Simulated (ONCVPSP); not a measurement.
# What one change does to a pseudopotential (Np (Z = 93), ONCV)

ONCVPSP 4.0.1 input, shortened (lines: element, Z, core and valence counts, functional; n l f; lmax; l rc ep ncon nbas qcut; lloc lpopt rc5 dvloc0; l nproj debl; icmod fcfact rcfact), BLYP, scalar-relativistic:

```
  Np 93.00   13    5  -106131      upf
    1    0    2.00
    2    0    2.00
    2    1    6.00
    3    0    2.00
    3    1    6.00
    3    2   10.00
    4    0    2.00
    4    1    6.00
    4    2   10.00
    4    3   14.00
    5    0    2.00
    5    1    6.00
    5    2   10.00
    5    3    4.00
    6    0    2.00
    6    1    6.00
    6    2    1.00
    7    0    2.00
    3
    0    2.50    0.00    5    8    3.80
    1    2.00    0.00    4    8    3.60
    2    2.90    0.00    3    6    3.00
    3    1.10    0.00    4    7    9.40
    4    5    0.80    1.00
    0    2    1.80
    1    2    0.70
    2    1    2.10
    3    2    3.50
    3    3.25    1.35
```

In the p channel the program set the typed energies aside and used -0.873, 0.250 Ha.

All-electron outer shells of the reference configuration (BLYP, scalar-relativistic, ld1.x):

| shell | level (eV) | outermost node (bohr) | outermost maximum (bohr) |
| --- | --- | --- | --- |
| 5d | -104.37 | 0.42 | 0.78 |
| 6s | -49.76 | 0.76 | 1.32 |
| 6p | -23.77 | 0.87 | 1.58 |
| 7s | -4.17 | 1.71 | 3.38 |
| 5f | -4.03 | 0.43 | 1.02 |
| 6d | -2.11 | 1.05 | 2.38 |

Change: d: rc 3.4.

Cutoffs: the cutoffs (Ha) at which the residual kinetic energy of the hardest occupied pseudo-wave falls to 1 and 0.1 mHa per electron; they do not see the model core or the augmentation charge, which bear on the density cutoff. Errors are all-electron minus pseudo energies relative to the spin-unpolarised reference configuration.

**Question.** Predict the effect on cutoff, ghosts and configuration errors.

**Answer.** The potential gets neither clearly harder nor softer (141 Ha and 168 Ha → 141 Ha and 168 Ha); both files keep a bound ghost (d, p, s); of the 3 tests that both files solve, the error grows in 2 and shrinks in 0 by more than 15 % and 0.3 meV (median size 9.0 → 11.0 meV).

```tsv
quantity	base	changed
cutoff, loose	141 Ha	141 Ha
cutoff, tight	168 Ha	168 Ha
loose cutoff by channel	s 12 Ha, p 40 Ha, d 4.5 Ha, f 141 Ha	s 12 Ha, p 40 Ha, d 4.0 Ha, f 141 Ha
bound ghosts	s, p, d	s, p, d
GHOST(+) flags under 300 eV	s at 16.9 eV	s at 16.9 eV
tests with a reliable result	3 of 4	3 of 4
error for 5f4 6s2 6p6 6d1 7s1, meV [ΔE 6.74 eV]	-4.6	-5.2
error for 5f4 6s2 6p6 6d1 7s0, meV [ΔE 19.06 eV]	-14	-18
error for 5f4 6s2 6p6 6d1 7s0 7p1, meV [ΔE 10.90 eV]	-9.0	-11
s: phases at 2.54 bohr within 0.05 rad from the reference energy up to (Ha; the scan ends near 5)	0.5	0.5
p: phases at 2.03 bohr within 0.05 rad from the reference energy up to (Ha; the scan ends near 5)	2.8	2.8
f: phases at 1.12 bohr within 0.05 rad from the reference energy up to (Ha; the scan ends near 5)	to the end of the scan	to the end of the scan
rms error of d²Exc/dni dnj with the model core, mHa	2.11	2.11
```

 A true bound ghost makes a file unfit for plane-wave use even where its test errors are small: the radial tests pick states by their node count and pass the ghost by.

The phases are scanned on a grid, which can step over a narrow ghost, so a range of agreement may be shorter than given.

Run times: of two timed runs behind this, the shorter took 4.9 s of wall time and the longer 5.3 s, on one thread (processor not recorded).
